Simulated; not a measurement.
Input:

Input:
```yaml
crystal:
  periodic: [false, false, false]
  atoms:
    - {symbol: Y, position_ang: [1.11607208, -0.02493613, -0.00877934]}
    - {symbol: I, position_ang: [-0.38311617, 1.74458709, -1.42816909]}
    - {symbol: I, position_ang: [-0.43814441, -1.72623786, 1.43462936]}
basis:
  gaussian:
    orbitals: def2-TZVPP
hamiltonian:
  xc: pbe
total_charge: 1
magnetization: {spin_polarized: false}
correlation: {method: rpa, electrons: outside_noble_gas}
```

**Question.** What final total energy does it print?

**Answer.** -631.64360 Eh (RPA@PBE/def2-TZVPP). The basis has 156 functions.

The spin state was set by rule; other spins were not relaxed.
